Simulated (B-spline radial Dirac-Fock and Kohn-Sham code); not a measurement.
Elastic scattering of 100 eV electrons by atomic einsteinium

These are calculated numbers from a radial finite-basis atomic code; the model is relativistic (Dirac) partial waves in the static field of the Dirac-Fock atom with Furness-McCarthy exchange, without polarisation or absorption potentials. Below a few hundred eV the neglected polarisation potential matters, most of all at small angles.

```
θ (°)  dσ/dΩ (Å²/sr)  Sherman function
    0           46.9             0.000
    1           46.6             0.001
    2           45.5             0.002
    3           43.8             0.003
    5           38.8             0.004
    7           32.5             0.007
   10           22.8             0.010
   15           10.3             0.019
   20           3.80             0.028
   25           1.06             0.024
   30          0.170            -0.155
   40          0.232            -0.197
   50          0.365            -0.029
   60          0.139             0.124
   70         0.0194             0.882
   80          0.104            -0.030
   90          0.134            -0.200
  100         0.0743            -0.523
  110          0.151            -0.206
  120          0.366            -0.020
  130          0.395             0.037
  140          0.132             0.126
  150         0.0296            -0.091
  160          0.566            -0.041
  170           1.49            -0.015
  180           1.96             0.000
```

The total elastic cross section is 9.12 Å², the first transport cross section 3.23 Å² and the second, weighted with (3/2) sin²θ, 2.52 Å². The mean deflection is ⟨1 − cos θ⟩ = 0.354, and 18 % of the collisions scatter beyond 90°.

On this grid of angles the cross section has minima near 30°, 70°, 100°, 150°, from interference among the few low partial waves with large phase shifts.
